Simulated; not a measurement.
## The atomisation energy (no zero-point term) down a group: B to In

Gas-phase molecules, one atom swapped for its congeners: C2H5BF2 `CCB(F)F`; C2H5AlF2 `C[CH2][Al]([F])[F]`; C2H5F2Ga `C[CH2][Ga]([F])[F]`; C2H5F2In `C[CH2][In]([F])[F]`. All are singlets with charge 0.

Shapes, held fixed at every level: PBE0-D4/def2-TZVP. Programs: an electronic-structure code. Values in eV.

```json
{"level": "B3LYP-D4/def2-TZVPP", "C2H5BF2": "43.77", "C2H5AlF2": "41.20", "C2H5F2Ga": "38.50", "C2H5F2In": "36.83"}
{"level": "PBE0-D4/def2-TZVPP", "C2H5BF2": "43.97", "C2H5AlF2": "41.18", "C2H5F2Ga": "38.67", "C2H5F2In": "36.96"}
{"level": "wB97X-V/def2-TZVPP", "C2H5BF2": "43.79", "C2H5AlF2": "41.35", "C2H5F2Ga": "38.83", "C2H5F2In": "37.19"}
{"level": "MP2/def2-TZVPP", "C2H5BF2": "43.83", "C2H5AlF2": "41.45", "C2H5F2Ga": "39.00", "C2H5F2In": "37.00"}
{"level": "CCSD/def2-TZVPP", "C2H5BF2": "42.31", "C2H5AlF2": "39.99", "C2H5F2Ga": "37.55", "C2H5F2In": "35.67"}
{"level": "CCSD(T)/def2-TZVPP", "C2H5BF2": "42.83", "C2H5AlF2": "40.50", "C2H5F2Ga": "38.09", "C2H5F2In": "36.25"}
```

At CCSD(T)/def2-TZVPP the atomisation energy falls at every step, from 42.83 to 36.25 eV. Every level shows the same order. For atoms past krypton def2 sets carry core potentials with scalar relativity. Relativity is left out for Ga. Outer-core shells of Ga, In are correlated in most correlated rows, in sets that cover them unevenly. Spin-orbit coupling, which grows down the group, is left out (summed over each molecule's free atoms 0.04, 0.05, 0.11, 0.22 eV). Coupled cluster in double- or triple-zeta sets underbinds by a few per cent against its basis-set limit. CCSD also lacks the triples, which bind further.

Wall-clock times with 10 atoms in the input: PBE0-D4/def2-TZVPP single point (4 runs), 1.9 to 3.1 s each; B3LYP-D4/def2-TZVPP single point (4 runs), 2.9 to 4.7 s each; wB97X-V/def2-TZVPP single point (4 runs), 5.5 to 8.5 s each; CCSD(T)/def2-TZVPP single point (4 runs), 89 s to 4.4 min each. They ran on 4 threads of Arm Neoverse V1 or Arm Neoverse V2. This isn't a like-for-like benchmark. The hosts were shared, so the times are rough. The program was a development build.
